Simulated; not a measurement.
Ideal-gas functions of ClFH$_{2}$OSiSn, SMILES `F[Si@H]1[O][Sn@H]1[Cl]` at 600 K and 1 bar, from a frequency run at PBE0-D4/def2-TZVP.

Molar mass 219.26 g/mol, point group C1 (symmetry number 1), electronic degeneracy 1, moments of inertia 170.627, 441.316, 542.563 u Å². Harmonic wavenumbers (cm⁻¹, unscaled): 65, 113, 148, 257, 328, 356, 378, 490, 575, 697, 835, 871, 1073, 1915, 2260.

Use S(trans) = R[1.5 ln M + 2.5 ln T − 1.1517]; rotational temperatures θ = 24.2544 K / I; S(rot) = R[ln(√π/σ · √(T³/θAθBθC)) + 1.5]; for each mode x = 1.438777 ν̃/T, S = R[x/(eˣ − 1) − ln(1 − e⁻ˣ)] and H = RT x/(eˣ − 1); 1 cm⁻¹ = 0.0119627 kJ/mol; R = 8.31446 J/(mol·K).

Q: By hand: the entropy, in J/(mol·K).

A: Translation 190.6. Rotation: θ = 0.1421, 0.055, 0.0447 K, giving 130.1. Vibration, mode by mode: 23.78, 19.20, 16.97, 12.47, 10.52, 9.88, 9.41, 7.44, 6.27, 4.95, 3.80, 3.55, 2.43, 0.48, 0.24, in all 131.4. Electronic 0.0. Sum 452.1 J/(mol·K).

Q: By hand: H − E and G − E in kJ/mol, counted from the electronic energy.

A: Zero-point energy ½ × 10361 × 0.0119627 = 62.0; thermal vibration 37.5; translation, rotation and pV give 4 RT = 20.0. H − E = 119.5 kJ/mol, and G − E = 119.5 − 600 × 452.1/1000 = -151.8 kJ/mol.

Vibration gives 29 % of the entropy, 59.9 J/(mol·K) of it from the modes under 150 cm⁻¹: soft modes count most, and the harmonic formula is weakest for them. The sum counts one conformer and one mirror image; others add a mixing term.

Wall times of runs on this molecule (7 atoms): PBE0-D4/def2-TZVP relaxation, 38 s; PBE0-D4/def2-TZVP vibrational analysis, 2.4 min. They ran on 4 threads (processor not recorded). The program was a development build.
